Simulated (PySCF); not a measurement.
Highest harmonic wavenumber (cm⁻¹) of eight silicon and germanium compounds: PBE-D3(BJ) beside B3LYP-D3(BJ), computed with PySCF for isolated molecules in the bases named; differences from unrounded values. The eight are the first of their class met in an unordered collection, after screening for sound electronic states; none was chosen by its value. Each level has its own optimised geometry.

```tsv
molecule	basis	B3LYP-D3(BJ)	PBE-D3(BJ)	difference
Si(H)2(NCO)(OMe) (C₂H₅NO₂Si), SMILES CO[SiH2]N=C=O	def2-SVP	3111	3046	-65
Se(NH2)(OSiH3) (H5NOSeSi), SMILES [Se](N)O[SiH3]	def2-SVP	3624	3542	-82
GeFCl3, SMILES [F][Ge]([Cl])([Cl])[Cl]	def2-SVP	738	714	-24
C₄H₁₁FSi, SMILES [SiH2](F)CC(C)C	def2-SVP	3129	3073	-56
C₂H₃ClFNSi, SMILES C([Si@@](Cl)(N)F)#C	def2-SVP	3688	3615	-73
C2H7ClSi, SMILES C([SiH2]Cl)C	def2-SVP	3116	3062	-54
C2H8F2Si2, SMILES FC(F)C([SiH3])[SiH3]	def2-SVP	3066	3005	-61
C3H5ClOSi, SMILES Cl[Si@@H]1C=COC1	def2-SVP	3237	3179	-57
```

PBE-D3(BJ) lies below B3LYP-D3(BJ) in 8 and above it in 0 of the eight; the mean signed difference is -59 and the largest -82 cm⁻¹.
